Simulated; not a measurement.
Geometry optimisation, DFT PBEsol, scalar-relativistic, plane waves, PAW.

Input:

```yaml
crystal:
  lattice:
    - [0.0, 5.43, 5.43]
    - [5.43, 0.0, 5.43]
    - [5.43, 5.43, 0.0]
  atoms:
    - { symbol: Si, position: [0.0, 0.0, 0.0] }
    - { symbol: Si, position: [0.125, 0.125, 0.125] }
    - { symbol: Si, position: [0.0, 0.0, 0.5] }
    - { symbol: Si, position: [0.125, 0.125, 0.625] }
    - { symbol: Si, position: [0.0, 0.5, 0.0] }
    - { symbol: Si, position: [0.125, 0.625, 0.125] }
    - { symbol: Si, position: [0.0, 0.5, 0.5] }
    - { symbol: Si, position: [0.125, 0.625, 0.625] }
    - { symbol: Si, position: [0.5, 0.0, 0.0] }
    - { symbol: Si, position: [0.625, 0.125, 0.125] }
    - { symbol: Si, position: [0.5, 0.0, 0.5] }
    - { symbol: Si, position: [0.625, 0.125, 0.625] }
    - { symbol: Si, position: [0.5, 0.5, 0.0] }
    - { symbol: Si, position: [0.625, 0.625, 0.125] }
    - { symbol: Si, position: [0.5, 0.5, 0.5] }
    - { symbol: Si, position: [0.625, 0.625, 0.625] }
    - { symbol: F, position: [0.88189044, 0.38175398, 0.36360381] }
total_charge: -1
basis:
  ecutwfc: 420.0
kpoints:
  mp_grid: { grid: [2, 2, 2] }
hamiltonian:
  xc: pbesol
  pseudopotentials: { kind: paw, paw: { folder: soft_1 } }
scf:
  occupations: { method: gaussian, width: 0.05 }
  lower_state_search: "off"
relax:
  f_tol: 0.03
  max_steps: 60
  adjacent_minimum: "off"
output:
  write_density: true
  write_potential: true
  elf: true
  volumetric_format: npy
```

Command:

```bash
$ dft run input.yaml --threads 1 --pin off --max-ram 3072MiB --backend cpu --events-out ev --progress --plain --runs-dir out
```

Question: Where does it end, and by what steps?

Answer: It converged. Limits of this set-up: PAW files made for another functional, a small cell, in which the defect meets its images, charged cell in a uniform background, uncorrected. After 3 steps the energy has fallen by 0.026 eV; F17 moved furthest, 0.07 Å.

```
step  energy less start (eV)  largest force component (eV/Å)  accepted
   0                  0.0000                           0.225       yes
   1                 -0.0228                           0.080       yes
   2                 -0.0252                           0.037       yes
   3                 -0.0263                           0.003       yes
```

```xyz
17
Lattice="0.0000 5.4300 5.4300 5.4300 0.0000 5.4300 5.4300 5.4300 0.0000" Properties=species:S:1:pos:R:3
Si -0.014 0.010 0.017
Si 1.347 1.357 1.361
Si 2.711 2.716 0.002
Si 4.070 4.080 1.362
Si 2.714 -0.001 2.719
Si 4.071 1.356 4.086
Si 5.430 2.715 2.721
Si 6.787 4.072 4.074
Si -0.014 2.701 2.708
Si 1.356 4.071 4.078
Si 2.725 5.440 2.708
Si 4.071 6.786 4.069
Si 2.725 2.701 5.447
Si 4.072 4.062 6.791
Si 5.431 5.426 5.432
Si 6.795 6.785 6.792
F 4.070 6.785 6.794
```

Whether the end is a true minimum wasn't checked by a vibrational analysis.

Run time: 30 s on 1 thread of Arm Neoverse V2 (shared host), peak memory 0.53 GiB.
